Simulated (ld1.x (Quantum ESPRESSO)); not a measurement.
# Tc: PAW pseudisation with PW91, scalar-relativistic reference atom.

Input for ld1.x (Quantum ESPRESSO) 7.5:

```
&input
   title='Tc', zed=43., rel=1, dft='PW91', iswitch=3,
   config='[Kr] 4d5 4f-2 5s2 5p0',
   nld=4, rlderiv=2.70, eminld=-7.0, emaxld=5.0, deld=0.02
 /
 &inputp
   pseudotype=3, lpaw=.true., tm=.true., lloc=-1, rcloc=1.40,
   nlcc=.false.,
   which_augfun='PSQ', rmatch_augfun_nc=.true.,
   file_pseudopw='Tc.UPF', file_wfcaegen='ae.wfc', file_wfcncgen='nc.wfc', file_beta='beta', file_chi='chi', file_wfcusgen='us.wfc'
 /
8
4S  1  0   2.00   0.00  1.35  1.70  0.0
5S  2  0   2.00   0.00  1.35  1.70  0.0
4P  2  1   6.00   0.00  1.85  2.35  0.0
5P  3  1   0.00   0.00  1.85  2.35  0.0
4D  3  2   5.00   0.00  2.35  2.50  0.0
4D  3  2   0.00   0.90  2.35  2.50  0.0
4F  4  3  -2.00  -0.20  1.80  2.40  0.0
4F  4  3  -2.00   2.30  1.80  2.40  0.0
 &test
   configts(1)='4s2 4p6 4d5 5s2 5p0'
 /
```

Command:

```bash
ld1.x < Tc.in > Tc.out
```

Output (shortened: banner, matrices, multipoles, cross overlaps and the repeated all-electron block are left out):

```
Program LD1 v.7.5
     --------------------------- All-electron run ----------------------------

     Tc
     scalar relativistic calculation

     atomic number is 43.00
     dft =PW91   lsd =0 sic =0 latt =0  beta=0.20 tr2=1.0E-14
     Exchange-correlation= PW91
                           (   1   4   2   2   0   0   0)
     mesh =1231 r(mesh) = 100.86670 a.u. xmin = -7.00 dx = 0.01250
     1 Ry =  13.60569312 eV, c = 137.03599908

     n l     nl                  e(Ry)          e(Ha)          e(eV)
     1 0     1S 1( 2.00)     -1534.0428      -767.0214    -20871.7162
     2 0     2S 1( 2.00)      -218.8722      -109.4361     -2977.9084
     2 1     2P 1( 6.00)      -195.9081       -97.9541     -2665.4655
     3 0     3S 1( 2.00)       -38.1221       -19.0611      -518.6777
     3 1     3P 1( 6.00)       -30.5834       -15.2917      -416.1085
     4 0     4S 1( 2.00)        -5.3975        -2.6988       -73.4373
     4 1     4P 1( 6.00)        -3.3363        -1.6681       -45.3924
     3 2     3D 1(10.00)       -18.3778        -9.1889      -250.0424
     4 2     4D 1( 5.00)        -0.4931        -0.2466        -6.7094
     5 0     5S 1( 2.00)        -0.3748        -0.1874        -5.1001
     5 1     5P 1( 0.00)        -0.1065        -0.0532        -1.4484

     final scf error:  8.4E-15 reached in  39 iterations

     Etot =   -8572.650057 Ry,   -4286.325029 Ha, -116636.845930 eV

     Ekin =    8851.877837 Ry,    4425.938918 Ha,  120435.933408 eV
     Encl =  -20658.471107 Ry,  -10329.235553 Ha, -281072.818268 eV
     Eh   =    3491.841018 Ry,    1745.920509 Ha,   47508.917327 eV
     Exc  =    -257.897805 Ry,    -128.948903 Ha,   -3508.878397 eV

     normalization and overlap integrals

     s(1S/1S) =  1.000000  <r> =   0.0343  <r2> =    0.0016  r(max) =   0.0224
     s(2S/2S) =  1.000000  <r> =   0.1496  <r2> =    0.0264  r(max) =   0.1257
     s(2P/2P) =  1.000000  <r> =   0.1304  <r2> =    0.0208  r(max) =   0.1004
     s(3S/3S) =  1.000000  <r> =   0.4154  <r2> =    0.1976  r(max) =   0.3730
     s(3P/3P) =  1.000000  <r> =   0.4164  <r2> =    0.2017  r(max) =   0.3638
     s(4S/4S) =  1.000000  <r> =   1.0570  <r2> =    1.2664  r(max) =   0.9525
     s(4P/4P) =  1.000000  <r> =   1.1719  <r2> =    1.5748  r(max) =   1.0266
     s(3D/3D) =  1.000000  <r> =   0.3990  <r2> =    0.1911  r(max) =   0.3131
     s(4D/4D) =  1.000000  <r> =   1.7233  <r2> =    3.6615  r(max) =   1.2697
     s(5S/5S) =  1.000000  <r> =   3.2935  <r2> =   12.4835  r(max) =   2.7218
     s(5P/5P) =  1.000000  <r> =   4.7946  <r2> =   27.1056  r(max) =   3.6741

     ------------------------ End of All-electron run ------------------------

     --------------------- Generating PAW atomic setup --------------------

      Generating local potential from pseudized AE potential:
      Matching radius rcloc =   1.4000

      Local pseudo, rcloc= 1.403 Estimated cut-off energy=    12.71 Ry

      Computing core charge for PAW:

       r > 0.69 : true rho core
       r < 0.69 : rho core = a sin(br)/r    a=  31.12  b=   3.93

      Integrated core pseudo-charge :   6.94
      Wfc-us  4S rcutus= 1.714  Estimated cut-off energy=    18.74 Ry
      Wfc-us  5S rcutus= 1.714  Estimated cut-off energy=    37.85 Ry
      Wfc-us  4P rcutus= 2.372  Estimated cut-off energy=    15.79 Ry
      Wfc-us  5P rcutus= 2.372  Estimated cut-off energy=    12.04 Ry
      Wfc-us  4D rcutus= 2.494  Estimated cut-off energy=    18.94 Ry
      Wfc-us  4D rcutus= 2.494  Estimated cut-off energy=    34.08 Ry
      Wfc-us  4F rcutus= 2.372  Estimated cut-off energy=    24.77 Ry
      Wfc-us  4F rcutus= 2.372  Estimated cut-off energy=    28.48 Ry

     Required augmentation: PSQ   radius:    2.500000

     Q pseudized with Bessel functions
     Expected ecutrho=     237.0335 due to l1=  0   l2=  3

     Estimated PAW energy = -396.942175 Ryd

     ------------------- End of pseudopotential generation -------------------

     Computing logarithmic derivative in   2.70491
     Message from routine run_pseudo:
     Warning: convergence not achieved
     Computing logarithmic derivative in   2.70491
     Computing the partial wave expansion
     R is outside the sphere for l=    0 j= 0.00
     R is outside the sphere for l=    0 j= 0.00
     R is outside the sphere for l=    1 j= 0.00
     R is outside the sphere for l=    1 j= 0.00
     R is outside the sphere for l=    2 j= 0.00
     R is outside the sphere for l=    2 j= 0.00
     R is outside the sphere for l=    3 j= 0.00
     R is outside the sphere for l=    3 j= 0.00

     ---------------------- Testing the pseudopotential ----------------------

     Tc
     scalar relativistic calculation

     atomic number is 43.00   valence charge is 15.00
     dft = SLA  PW   GGX  GGC   lsd =0 sic =0 latt =0  beta=0.20 tr2=1.0E-14
     mesh =1231 r(mesh) = 100.86670 xmin = -7.00 dx = 0.01250

     n l     nl             e AE (Ry)        e PS (Ry)    De AE-PS (Ry)
     1 0     4S   1( 2.00)       -5.39754       -5.39721       -0.00033
     2 1     4P   1( 6.00)       -3.33628       -3.33601       -0.00028
     3 2     4D   1( 5.00)       -0.49313       -0.49300       -0.00014
     2 0     5S   1( 2.00)       -0.37485       -0.37483       -0.00002
     3 1     5P   1( 0.00)       -0.10645       -0.10645        0.00000

     eps = 8.6E-12  iter =201

     Etot =   -8572.650057 Ry,   -4286.325029 Ha, -116636.845930 eV
     Etotps =  -396.942165 Ry,    -198.471083 Ha,   -5400.673289 eV

     Ekin =     225.039380 Ry,     112.519690 Ha,    3061.816745 eV
     Encl =    -496.919452 Ry,    -248.459726 Ha,   -6760.933576 eV
     Ehrt =     132.836863 Ry,      66.418432 Ha,    1807.337594 eV
     Ecxc =    -257.898956 Ry,    -128.949478 Ha,   -3508.894052 eV

     ---------------------- End of pseudopotential test ----------------------
```

The ghost test of this file was not conclusive. Its overlap operator is not positive definite in a basis up to 400 Ry (lowest eigenvalue d -9.52), so the file is unfit for use: the generalised eigenproblem breaks down once the basis is large enough, and its test numbers describe a broken file.

Generation and configuration tests took about 4.9 s on one core of a shared server CPU.

Transferability test of the new file with ld1.x, input:

```
&input
   title='Tc', zed=43., rel=1, dft='PW91', iswitch=2,
   config='[Kr] 4d5 4f-2 5s2 5p0'
 /
 &test
   file_pseudo='Tc.UPF', nconf=8,
   configts(1)='4s2 4p6 4d5 5s2 5p0',
   configts(2)='4s2 4p6 4d5 5s1 5p0',
   configts(3)='4s2 4p6 4d5 5s0 5p0',
   configts(4)='4s2 4p6 4d4 5s0 5p0',
   configts(5)='4s1 4p6 4d5 5s2 5p0',
   configts(6)='4s2 4p6 4d3 5s0 5p0',
   configts(7)='4s2 4p6 4d5 5s1.5 5p0',
   configts(8)='4s2 4p6 4d5 5s0 5p2'
 /
```

```bash
ld1.x < Tc.test.in > Tc.test.out
```

Pseudopotential blocks of its output, shortened (energy terms left out; the distinct warnings before each block abridged to one line each):

```
     Warning: convergence not achieved
     ---------------------- Testing the pseudopotential ----------------------

     n l     nl             e AE (Ry)        e PS (Ry)    De AE-PS (Ry)
     1 0     4S   1( 2.00)       -5.39754       -5.39721       -0.00033
     2 1     4P   1( 6.00)       -3.33628       -3.33601       -0.00028
     3 2     4D   1( 5.00)       -0.49313       -0.49300       -0.00014
     2 0     5S   1( 2.00)       -0.37485       -0.37483       -0.00002
     3 1     5P   1( 0.00)       -0.10645       -0.10645        0.00000

     eps = 1.2E-11  iter =201

     Etot =   -8572.650057 Ry,   -4286.325029 Ha, -116636.845930 eV
     Etotps =  -396.942165 Ry,    -198.471082 Ha,   -5400.673281 eV

     ---------------------- End of pseudopotential test ----------------------

          Warning: convergence not achieved
     Warning: n=2, l=1 expected 0 nodes, found 1
     ---------------------- Testing the pseudopotential ----------------------

     n l     nl             e AE (Ry)        e PS (Ry)    De AE-PS (Ry)
     1 0     4S   1( 2.00)       -5.95475       -6.03954        0.08479  !
     2 1     4P   1( 6.00)       -3.89456       -3.96740        0.07284  !
     3 2     4D   1( 5.00)       -1.04061       -1.07881        0.03820  !
     2 0     5S   1( 1.00)       -0.84236       -0.85033        0.00798  !
     3 1     5P   1( 0.00)       -0.50903       -0.51184        0.00281

     eps = 2.7E-11  iter =201

     Etot =   -8572.046088 Ry,   -4286.023044 Ha, -116628.628515 eV
     Etotps =  -396.335315 Ry,    -198.167657 Ha,   -5392.416666 eV
     dEtot_ae =       0.603969 Ry
     dEtot_ps =       0.606850 Ry,   Delta E=      -0.002881 Ry

     ---------------------- End of pseudopotential test ----------------------
```

The test run then stopped with an error in new_paw_hamiltonian: “negative rho”.
